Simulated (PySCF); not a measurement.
Geometry (Å), atoms numbered from 1 in this order:
```xyz
24

Al    0.232    1.017    1.496
C    -0.956    2.541    1.856
C     1.734    0.442    2.627
P    -1.074   -0.960    0.816
Al   -0.262   -1.007   -1.512
C     1.012   -2.489   -1.723
C    -1.731   -0.557   -2.737
P     0.963    1.032   -0.859
H    -0.387    3.483    1.919
H    -1.484    2.412    2.816
H    -1.725    2.674    1.076
H     1.392    0.180    3.642
H     2.259   -0.439    2.221
H     2.481    1.247    2.732
H    -0.835   -2.132    1.577
H    -2.477   -0.842    0.969
H     0.491   -3.461   -1.760
H     1.584   -2.390   -2.661
H     1.742   -2.540   -0.899
H    -2.311    0.318   -2.398
H    -2.437   -1.400   -2.832
H    -1.356   -0.329   -3.749
H     2.364    1.000   -1.068
H     0.623    2.197   -1.592
```

Geometry: PBE0-D3(BJ)/def2-SVP; GIAO absolute shieldings from PySCF, gas phase, non-relativistic, averaged over equivalent atoms.

At B3LYP/pcSseg-1 (pcSseg-2 on Al) (282 basis functions):
| atoms | σ (ppm) |
| --- | --- |
| Al1/Al5 | 385.5 |
| C2/C3/C6/C7 | 188.3 |
| P4/P8 | 521.6 |
| H15/H16/H23/H24 | 29.08 |
| H9/H10/H11/H12/H13/H14/H17/H18/H19/H20/H21/H22 | 31.78 |

What do these become at PBE/pcSseg-1 (pcSseg-2 on Al)?

Results:


```csv
atoms,σ at PBE/pcSseg-1 (pcSseg-2 on Al),change
Al1/Al5,382.4,-3.1
C2/C3/C6/C7,188.7,+0.4
P4/P8,530.9,+9.3
H15/H16/H23/H24,28.75,-0.33
H9/H10/H11/H12/H13/H14/H17/H18/H19/H20/H21/H22,31.55,-0.23
```

The largest change is at P4/P8 (phosphorus bonded to 2 Al, 2 H). Cost: 282 basis functions.

Wall times with 24 atoms in the input: B3LYP/pcSseg-1 Al:pcSseg-2 NMR shielding, 24 s; PBE/pcSseg-1 Al:pcSseg-2 NMR shielding, 32 s. They ran on 2 threads of AMD EPYC 9R45. Each time covers all that its run computed. The hosts were shared with other jobs.
